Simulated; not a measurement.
Question: Coherent X-ray form factor from a spherical all-electron density. Method: scalar-relativistic Kohn-Sham, PBE, spin-polarised, spherical densities, finite nucleus; Fermi nuclear charge, rms radius of each element as measured or else 0.836 A^(1/3) + 0.57 fm; computed with a radial shooting solver on a logarithmic mesh with Libxc functionals.

| sin(theta)/lambda (1/angstrom) | f0 (electrons) |
|---|---|
| 0.05 | 93.176 |
| 0.1 | 90.830 |
| 0.15 | 87.303 |
| 0.2 | 83.039 |
| 0.25 | 78.474 |
| 0.3 | 73.950 |
| 0.4 | 65.771 |
| 0.5 | 59.045 |
| 0.6 | 53.519 |
| 0.8 | 44.836 |
| 1 | 38.275 |
| 1.25 | 31.999 |
| 1.5 | 26.981 |
| 2 | 19.539 |

The species is in the configuration that NIST lists as its ground one. Which atom or ion scatters so?

Answer: The californium ion Cf4+, [Rn] 5f8. Extrapolating in s^2 from the first two rows gives f0(0) = 94.0, near the electron count 94; among species with that count, the fall with angle is slower the higher Z, and the table is that of Z = 98; from so few rows the species is fixed only to a neighbour or two.

Timing: the calculation behind this took 0.25 s of wall time on one thread (processor not recorded).
